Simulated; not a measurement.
A structure relaxed at PBE-D4/def2-SVP, charge 0, singlet:

Cartesian coordinates in Å:
```
Si -1.898 2.364 -1.421
Si -2.572 -0.605 -2.056
Si -1.350 3.258 1.518
Si 0.983 3.153 -0.551
Si 0.304 0.181 -1.169
Si 3.188 0.972 -0.316
Si 0.861 1.060 1.753
Si 2.513 -1.998 -0.950
Si -2.021 0.271 0.881
Si -2.707 -2.711 0.240
Si 0.186 -1.912 1.117
Si -0.366 -2.786 -1.821
Si 3.084 -1.126 1.991
C -0.867 3.503 -0.302
C -1.554 0.556 -0.947
C -2.210 -2.404 -1.566
C -0.988 1.447 1.958
C 1.341 1.348 -0.072
C 0.662 -1.636 -0.710
C 3.520 -0.835 0.165
C 1.234 -0.750 2.195
C -1.668 -1.545 1.318
H -3.368 2.659 -1.256
H -1.535 2.589 -2.868
H -2.207 -0.375 -3.502
H -4.041 -0.302 -1.891
H -2.814 3.564 1.719
H -0.552 4.183 2.403
H 1.367 3.382 -1.991
H 1.811 4.077 0.308
H 0.680 0.405 -2.614
H 3.569 1.205 -1.757
H 4.011 1.902 0.543
H 1.675 1.978 2.632
H 2.889 -1.787 -2.396
H 2.797 -3.437 -0.597
H -3.490 0.564 1.071
H -4.178 -2.435 0.434
H -2.448 -4.148 0.620
H 0.465 -3.347 1.493
H 0.015 -2.573 -3.265
H -0.076 -4.224 -1.466
H 3.904 -0.222 2.877
H 3.376 -2.554 2.380
H -1.069 4.559 -0.593
H -2.804 -3.076 -2.226
H -1.264 1.279 3.025
H 4.602 -1.049 0.012
H 0.954 -0.914 3.261
H -1.943 -1.708 2.386
```

**Question.** Give its formula and point group.

**Answer.** C9H28Si13, a nanocrystal cut from zinc blende SiC (hydrogen-capped). Point group C3v (tolerance 0.1 Å).

**Question.** Summarise the bond lengths by kind (pairs closer than 1.2 times the sum of covalent radii, bridged metal pairs left out).

**Answer.** 30 × C–Si 1.90 to 1.91 Å; 22 × H–Si 1.51 Å; 6 × C–H 1.11 Å.

Single mean-field runs in def2-SVP are fitted with def2-universal-jkfit.

Time and hardware: the PBE-D4/def2-SVP relaxation behind this (50 atoms in its input) took 29 s (wall time) on one NVIDIA H100 GPU, with 2 threads of AMD EPYC 7R13. Launch command: `dft run in.yaml --threads 2 --pin off --events-out ev --progress --plain --max-ram 32768MiB --backend cuda --devices 0, --max-vram 18GiB`. The host and GPU were shared, and the program was a development build.
